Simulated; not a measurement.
**Reading a saddle point**

A first-order saddle point of C2H8Zn, closed shell, PBE0-D4/def2-TZVP, with one imaginary mode of 1498i cm⁻¹:

```json
{"atom": "Zn1", "x (Å)": "0.0583", "y (Å)": "0.4833", "z (Å)": "-0.1333"}
{"atom": "H2", "x (Å)": "-0.3507", "y (Å)": "0.9066", "z (Å)": "-1.8135"}
{"atom": "C3", "x (Å)": "0.7056", "y (Å)": "1.3312", "z (Å)": "1.4818"}
{"atom": "H4", "x (Å)": "-0.4831", "y (Å)": "-0.1389", "z (Å)": "-1.5448"}
{"atom": "C5", "x (Å)": "-0.5472", "y (Å)": "-1.4865", "z (Å)": "-0.8367"}
{"atom": "H6", "x (Å)": "0.0273", "y (Å)": "2.1305", "z (Å)": "1.7875"}
{"atom": "H7", "x (Å)": "1.6881", "y (Å)": "1.7748", "z (Å)": "1.3077"}
{"atom": "H8", "x (Å)": "0.7880", "y (Å)": "0.6129", "z (Å)": "2.2988"}
{"atom": "H9", "x (Å)": "-1.3320", "y (Å)": "-1.7322", "z (Å)": "-0.1159"}
{"atom": "H10", "x (Å)": "0.3481", "y (Å)": "-2.0722", "z (Å)": "-0.6108"}
{"atom": "H11", "x (Å)": "-0.9025", "y (Å)": "-1.8096", "z (Å)": "-1.8209"}
```

Program: an electronic-structure code. Basis: def2-TZVPP and def2-QZVPP. Cores are frozen in the correlated methods. The 3s and 3p shells of Cu and Zn are frozen; filled d shells are correlated. Extrapolation: Hartree–Fock as exp(−7.88 √X), correlation as X^−2.97.

Question: Which contacts change along the imaginary mode, and what lies on either side? (Judge from chemistry; the calculation decides.)

Answer: Computed: The step is CH₄Zn ([CH3][ZnH]) + CH₄ → C₂H₆Zn ([CH3][Zn][CH3]) + H₂, with the molecules in contact on both sides. Shortening one way: Zn1–C5, H2–H4; lengthening the same way: Zn1–H2, H4–C5.
```csv
pair,one side (Å),saddle (Å),other side (Å)
Zn1–C5,3.48,2.18,1.94
H2–H4,2.98,1.09,0.75
Zn1–H2,1.55,1.78,3.15
H4–C5,1.09,1.52,3.95
```

Question: Which side is lower, and how far does the saddle lie above each? (An estimate is asked for; the value comes from the calculation.)

Answer: The calculation gives: The side with Zn1–H2, H4–C5 short is lower by 38.9 kJ/mol; the saddle lies 216.8 kJ/mol above it and 177.9 kJ/mol above the other (CCSD(T) at an estimated basis limit (MP2 extrapolated from triple and quadruple zeta, plus CCSD(T) − MP2 in triple zeta); electronic energies).

The T1 diagnostic stays at or below 0.014. The start structure is not quite a true minimum (one mode of 28i cm⁻¹).

Labels in which every atom is bracketed show which atoms are joined, not bond orders.

For scale, one of the runs: CCSD(T)/def2-TZVPP, 238 basis functions, launched by `dft run in.yaml --threads 8 --pin off --events-out ev --progress --plain --max-ram 19148MiB`. Hardware: 8 CPU threads of an Intel Xeon 6975P-C, shared host. Wall time 14 s; peak host memory 4.9 GiB.
